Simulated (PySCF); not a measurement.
A species of formula C7H10O has this rotational fingerprint, computed with PySCF, PBE0-D3(BJ)/def2-SVP geometry optimisation, gas phase:

| Property | Result |
| --- | --- |
| Rotational constants | A = 2792, B = 2318, C = 2146 MHz |
| Dipole components | \|μa\| = 2.82 D, \|μb\| = 0.00 D, \|μc\| = 0.00 D |
| Inertial defect | -163.56 u·Å² |
| κ | -0.47 |

Problem. Which structure is it? (One computed conformer of each.)
A. `[CH3:1][C:2]([CH3:3])=[C:4]=[C:5]([CH3:6])[CH:7]=[O:8]` with C4–C5–C7–O8 180°
B. `[CH3:1][CH2:2][CH2:3][c:4]1[cH:5][cH:6][o:7][cH:8]1` with C1–C2–C3–C4 -62°, C2–C3–C4–C5 -64°
C. `[O:1]=[C:2]([CH:3]1[CH2:4][CH2:5]1)[CH:6]1[CH2:7][CH2:8]1` with O1–C2–C3–C4 31°, O1–C2–C6–C7 -35°
D. `[CH2:1]=[CH:2][C@H:3]1[CH2:4]/[C:5](=[CH:6]\[CH3:7])[O:8]1` with C1–C2–C3–C4 127°
E. `O=C1[C@H]2CC[C@@H]1CC2`

Solution. E. It is O=C1[C@H]2CC[C@@H]1CC2, an asymmetric top, point group C2v. The candidates at the same level (rigid rotor, commonest isotopes):

| SMILES | A (MHz) | B (MHz) | C (MHz) | μa (D) | μb (D) | μc (D) | Δ (u·Å²) | point group | rotor |
| --- | --- | --- | --- | --- | --- | --- | --- | --- | --- |
| C=C[C@H]1C/C(=C\C)O1 | 7323 | 984.7 | 931.4 | 0.71 | 1.92 | 0.23 | -39.63 | C1 | near-prolate asymmetric top |
| O=C(C1CC1)C1CC1 | 5637 | 1188 | 1156 | 0.01 | 2.56 | 0.02 | -78.08 | near C2v | – |
| O=C1[C@H]2CC[C@@H]1CC2 | 2792 | 2318 | 2146 | 2.82 | 0.00 | 0.00 | -163.56 | C2v | asymmetric top |
| CC(C)=C=C(C)C=O | 3799 | 974.7 | 942.9 | 3.91 | 0.64 | 0.00 | -115.58 | Cs | near-prolate asymmetric top |
| CCCc1ccoc1 | 4403 | 1272 | 1225 | 0.67 | 0.45 | 0.05 | -99.53 | C1 | near-prolate asymmetric top |

`C=C[C@H]1C/C(=C\C)O1` has A 162 % too high; `CCCc1ccoc1` has A 58 % too high; `CC(C)=C=C(C)C=O` has B 58 % too low; `O=C(C1CC1)C1CC1` has A 102 % too high. In the right answer the symmetry axis of this C2v structure is a, so μb and μc vanish by symmetry. No structure here is proved a minimum.

Cost: 5 timed runs behind this (PBE0-D3(BJ)/def2-SVP geometry optimisation; inputs of 18 atoms) needed 34 s to 1.7 min of wall time each (median 58 s), on one thread of Arm Neoverse V1 or Arm Neoverse V2 (where recorded). Some hosts were shared, so the times are rough.
